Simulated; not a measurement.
Results of a calculation; reference values are marked as such.
The americium ion Am58+, configuration [Kr] 4d1 (the NIST ground configuration).

Code: a radial shooting solver on a logarithmic mesh with Libxc functionals. Model: non-relativistic Kohn-Sham, TPSS, spin-polarised, spherical densities, point nucleus; open shells are filled with parallel spins first (spin-orbit coupling, left out, can overturn this in heavy ions); meta-GGA in the generalised Kohn-Sham scheme; relativity is left out, which matters for an element this heavy.

Energy parts (eV):
| part | energy |
|---|---|
| total | -681150.24 |
| kinetic | 681092.21 |
| electron-nucleus | -1477092.11 |
| Hartree | 123669.36 |
| exchange-correlation | -8819.71 |

Orbitals (lengths in bohr, moments of r in powers of bohr; <r^-3> diverges for s and p1/2):
[
 {"orbital": "1s down", "occ.": "1", "eigenvalue (eV)": "-110716.7", "<1/r>": "94.45", "<r^2>": "0.0003381", "<r^-3>": "-"},
 {"orbital": "1s up", "occ.": "1", "eigenvalue (eV)": "-110716.7", "<1/r>": "94.45", "<r^2>": "0.0003381", "<r^-3>": "-"},
 {"orbital": "2s up", "occ.": "1", "eigenvalue (eV)": "-22015.00", "<1/r>": "22.46", "<r^2>": "0.005165", "<r^-3>": "-"},
 {"orbital": "2s down", "occ.": "1", "eigenvalue (eV)": "-22013.14", "<1/r>": "22.46", "<r^2>": "0.005165", "<r^-3>": "-"},
 {"orbital": "2p up", "occ.": "3", "eigenvalue (eV)": "-21429.22", "<1/r>": "22.49", "<r^2>": "0.003790", "<r^-3>": "31150"},
 {"orbital": "2p down", "occ.": "3", "eigenvalue (eV)": "-21427.83", "<1/r>": "22.49", "<r^2>": "0.003790", "<r^-3>": "31150"},
 {"orbital": "3s up", "occ.": "1", "eigenvalue (eV)": "-7881.498", "<1/r>": "9.049", "<r^2>": "0.02987", "<r^-3>": "-"},
 {"orbital": "3s down", "occ.": "1", "eigenvalue (eV)": "-7880.739", "<1/r>": "9.051", "<r^2>": "0.02986", "<r^-3>": "-"},
 {"orbital": "3p up", "occ.": "3", "eigenvalue (eV)": "-7605.701", "<1/r>": "9.004", "<r^2>": "0.02713", "<r^-3>": "7396"},
 {"orbital": "3p down", "occ.": "3", "eigenvalue (eV)": "-7604.852", "<1/r>": "9.005", "<r^2>": "0.02711", "<r^-3>": "7397"},
 {"orbital": "3d up", "occ.": "5", "eigenvalue (eV)": "-7104.071", "<1/r>": "8.928", "<r^2>": "0.02034", "<r^-3>": "1347"},
 {"orbital": "3d down", "occ.": "5", "eigenvalue (eV)": "-7102.541", "<1/r>": "8.927", "<r^2>": "0.02034", "<r^-3>": "1347"},
 {"orbital": "4s up", "occ.": "1", "eigenvalue (eV)": "-3891.198", "<1/r>": "4.628", "<r^2>": "0.1099", "<r^-3>": "-"},
 {"orbital": "4s down", "occ.": "1", "eigenvalue (eV)": "-3886.654", "<1/r>": "4.625", "<r^2>": "0.1100", "<r^-3>": "-"},
 {"orbital": "4p up", "occ.": "3", "eigenvalue (eV)": "-3763.782", "<1/r>": "4.580", "<r^2>": "0.1070", "<r^-3>": "2536"},
 {"orbital": "4p down", "occ.": "3", "eigenvalue (eV)": "-3759.140", "<1/r>": "4.577", "<r^2>": "0.1071", "<r^-3>": "2532"},
 {"orbital": "4d up", "occ.": "1", "eigenvalue (eV)": "-3540.184", "<1/r>": "4.488", "<r^2>": "0.09847", "<r^-3>": "449.8"},
 {"orbital": "4d down", "occ.": "0", "eigenvalue (eV)": "-3535.390", "<1/r>": "4.487", "<r^2>": "0.09855", "<r^-3>": "449.7"},
 {"orbital": "5s up", "occ.": "0", "eigenvalue (eV)": "-2311.759", "<1/r>": "2.783", "<r^2>": "0.3006", "<r^-3>": "-"},
 {"orbital": "5s down", "occ.": "0", "eigenvalue (eV)": "-2309.988", "<1/r>": "2.782", "<r^2>": "0.3009", "<r^-3>": "-"},
 {"orbital": "5p up", "occ.": "0", "eigenvalue (eV)": "-2247.886", "<1/r>": "2.755", "<r^2>": "0.3002", "<r^-3>": "1147"},
 {"orbital": "5p down", "occ.": "0", "eigenvalue (eV)": "-2246.119", "<1/r>": "2.754", "<r^2>": "0.3005", "<r^-3>": "1146"}
]

The highest occupied level is 4d up at -3540.2 eV. Virial ratio -V/T = 2.00009. The spin density at the nucleus is -2.027 e/bohr^3 (1s -0.036, 2s -3.138, 3s -2.893, 4s 4.040).

Run time: the run behind this took 0.15 s of wall time on one thread (processor not recorded).
